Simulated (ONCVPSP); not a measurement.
## Configuration tests for Cu (ONCV)

ONCVPSP 4.0.1 input, shortened (lines: element, Z, core and valence counts, functional; n l f; lmax; l rc ep ncon nbas qcut; lloc lpopt rc5 dvloc0; l nproj debl; icmod fcfact rcfact), PBE, scalar-relativistic:

```
  Cu 29.00    3    4        4      upf
    1    0    2.00
    2    0    2.00
    2    1    6.00
    3    0    2.00
    3    1    6.00
    3    2   10.00
    4    0    0.50
    2
    0    1.40    0.00    4    9   10.30
    1    1.15    0.00    4    9   13.70
    2    1.05    0.00    3    7   12.30
    4    5    1.00    4.00
    0    2    2.20
    1    3    2.90
    2    1    0.50
    3    4.75    1.20
```

Energies are relative to the spin-unpolarised reference configuration 3s2 3p6 3d10 4s0.5; without spin polarisation the order of configurations can differ from experiment. Not all tests gave a result: 1 of 4 tests not solved or not reliable.

```csv
valence configuration,charge,ΔE all-electron (eV),error AE − PS (meV)
3s2 3p6 3d10 4s1,0,-3.164,-1.0
3s2 3p6 3d9 4s0,+2,26.319,-18
3s2 3p6 3d9 4s1 4p1,0,3.649,-11
```

The ONCVPSP run behind this took 5.1 s on one thread (processor not recorded).
